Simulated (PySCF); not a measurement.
H$_{3}$GeO$_{3}$, charge +1, singlet, at a GFN2-xTB geometry (a state made from the parent by changing its charge), atoms displaced at random by about 0.03 Å a coordinate; PBE/STO-3G, gradient (PySCF).

Here is a job for PySCF.
```python
from pyscf import gto, scf, dft

mol = gto.Mole()
mol.atom = '''
    O    -1.221767   -0.867962   -0.617214
    Ge   -0.007653    0.053812    0.031419
    O    -0.193217    1.659431    0.196575
    O     1.310262   -0.916157    0.403149
    H    -2.083062   -0.485706   -0.880648
    H     0.416117    2.339122    0.561152
    H     2.114247   -0.657817    0.820682
'''
mol.basis = 'sto-3g'
mol.charge = 1
mol.spin = 0
mol.verbose = 4
mol.build()

mf = dft.RKS(mol)
mf.xc = 'pbe'
mf.kernel()
g = mf.nuc_grad_method()
grad = g.kernel()
```

It wrote (shortened):

```
PySCF version 2.14.0

[INPUT] verbose = 4
[INPUT] num. atoms = 7
[INPUT] num. electrons = 58
[INPUT] charge = 1
[INPUT] spin (= nelec alpha-beta = 2S) = 0
[INPUT] symmetry False subgroup None
[INPUT] Mole.unit = angstrom
[INPUT] Symbol           X                Y                Z      unit          X                Y                Z       unit  Magmom
[INPUT]  1 O     -1.221767000000  -0.867962000000  -0.617214000000 AA   -2.308805018031  -1.640210466530  -1.166365420247 Bohr   0.0
[INPUT]  2 Ge    -0.007653000000   0.053812000000   0.031419000000 AA   -0.014462074031   0.101689942215   0.059373305108 Bohr   0.0
[INPUT]  3 O     -0.193217000000   1.659431000000   0.196575000000 AA   -0.365127212610   3.135870112613   0.371472912936 Bohr   0.0
[INPUT]  4 O      1.310262000000  -0.916157000000   0.403149000000 AA    2.476036331425  -1.731285817103   0.761841197392 Bohr   0.0
[INPUT]  5 H     -2.083062000000  -0.485706000000  -0.880648000000 AA   -3.936416680489  -0.917851317058  -1.664183532146 Bohr   0.0
[INPUT]  6 H      0.416117000000   2.339122000000   0.561152000000 AA    0.786347165776   4.420299951945   1.060423594252 Bohr   0.0
[INPUT]  7 H      2.114247000000  -0.657817000000   0.820682000000 AA    3.995347789683  -1.243093970083   1.550864215360 Bohr   0.0

nuclear repulsion = 323.89330557402
number of shells = 20
number of NR pGTOs = 108
number of NR cGTOs = 36
basis = sto-3g
ecp = {}

******** <class 'pyscf.dft.rks.RKS'> ********
method = RKS
initial guess = minao
damping factor = 0
level_shift factor = 0
DIIS = <class 'pyscf.scf.diis.CDIIS'>
diis_start_cycle = 1
diis_space = 8
diis_damp = 0
SCF conv_tol = 1e-09
SCF conv_tol_grad = None
SCF max_cycles = 50
direct_scf = True
direct_scf_tol = 1e-13
XC library pyscf.dft.libxc version 7.1.2
    S. Lehtola, C. Steigemann, M. J. T. Oliveira, and M. A. L. Marques,  SoftwareX 7, 1–5 (2018)
XC functionals = pbe
    J. P. Perdew, K. Burke, and M. Ernzerhof,  Phys. Rev. Lett. 77, 3865 (1996)
    J. P. Perdew, K. Burke, and M. Ernzerhof,  Phys. Rev. Lett. 78, 1396 (1997)
    J. P. Perdew, K. Burke, and M. Ernzerhof,  Phys. Rev. Lett. 77, 3865 (1996)
    J. P. Perdew, K. Burke, and M. Ernzerhof,  Phys. Rev. Lett. 78, 1396 (1997)
radial grids:
    Treutler-Ahlrichs [JCP 102, 346 (1995); DOI:10.1063/1.469408] (M4) radial grids

becke partition: Becke, JCP 88, 2547 (1988); DOI:10.1063/1.454033
pruning grids: <function nwchem_prune>
grids dens level: 3
symmetrized grids: False
atomic radii adjust function: <function treutler_atomic_radii_adjust>
small_rho_cutoff = 0
Set gradient conv threshold to 3.16228e-05
Initial guess from minao.
tot grids = 92312
init E= -2275.31042754065
  HOMO = -0.571645947158249  LUMO = -0.314026695658661  gap/eV = 7.01018
cycle= 1 E= -2276.35363711082  delta_E= -1.04  |g|= 0.77  |ddm|= 3.35
  HOMO = -0.20610713003854  LUMO = -0.0907508910677474  gap/eV = 3.13900
cycle= 2 E= -2276.15044884564  delta_E= 0.203  |g|= 1.14  |ddm|= 2.83
  HOMO = -0.302514217756292  LUMO = -0.163651295963095  gap/eV = 3.77865
cycle= 3 E= -2276.48212257178  delta_E= -0.332  |g|= 0.54  |ddm|= 2.09
  HOMO = -0.359016860099079  LUMO = -0.187369985145673  gap/eV = 4.67075
cycle= 4 E= -2276.57387213938  delta_E= -0.0917  |g|= 0.165  |ddm|= 1.01
  HOMO = -0.370828934808787  LUMO = -0.19443801709936  gap/eV = 4.79984
cycle= 5 E= -2276.58188508811  delta_E= -0.00801  |g|= 0.061  |ddm|= 0.302
  HOMO = -0.366871016358313  LUMO = -0.195508642064734  gap/eV = 4.66301
cycle= 6 E= -2276.58275877497  delta_E= -0.000874  |g|= 0.0349  |ddm|= 0.125
  HOMO = -0.366833852439864  LUMO = -0.194694712587468  gap/eV = 4.68414
cycle= 7 E= -2276.583198942  delta_E= -0.00044  |g|= 0.0033  |ddm|= 0.0568
  HOMO = -0.366920755949973  LUMO = -0.19462585886025  gap/eV = 4.68838
cycle= 8 E= -2276.58320321104  delta_E= -4.27e-06  |g|= 0.00104  |ddm|= 0.00715
  HOMO = -0.366978522213268  LUMO = -0.194672317474482  gap/eV = 4.68869
cycle= 9 E= -2276.58320359283  delta_E= -3.82e-07  |g|= 0.000126  |ddm|= 0.00149
  HOMO = -0.366978575782681  LUMO = -0.194669390850633  gap/eV = 4.68877
cycle= 10 E= -2276.58320359856  delta_E= -5.74e-09  |g|= 1.09e-05  |ddm|= 0.000212
  HOMO = -0.366978172247914  LUMO = -0.194669442218149  gap/eV = 4.68876
cycle= 11 E= -2276.58320359861  delta_E= -4.96e-11  |g|= 1.71e-06  |ddm|= 2.27e-05
  HOMO = -0.366978349277958  LUMO = -0.194669415692356  gap/eV = 4.68876
Extra cycle  E= -2276.5832035986  delta_E= 8.64e-12  |g|= 5.5e-06  |ddm|= 1.1e-05
converged SCF energy = -2276.5832035986

******** <class 'pyscf.grad.rks.Gradients'> for <class 'pyscf.dft.rks.RKS'> ********
unit = Eh/Bohr
grid_response = False
--------------- RKS gradients ---------------
         x                y                z
0 O    -0.0553826532     0.0258735539    -0.0171089833
1 Ge    -0.0212411737    -0.0041410612    -0.0105377944
2 O     0.0386799836     0.0233994276     0.0199679752
3 O     0.1034653479     0.0369597437     0.0533289939
4 H     0.0361653950    -0.0269911900     0.0095846871
5 H    -0.0288241490    -0.0159035675    -0.0147006138
6 H    -0.0728948708    -0.0390921525    -0.0406359438
----------------------------------------------
```
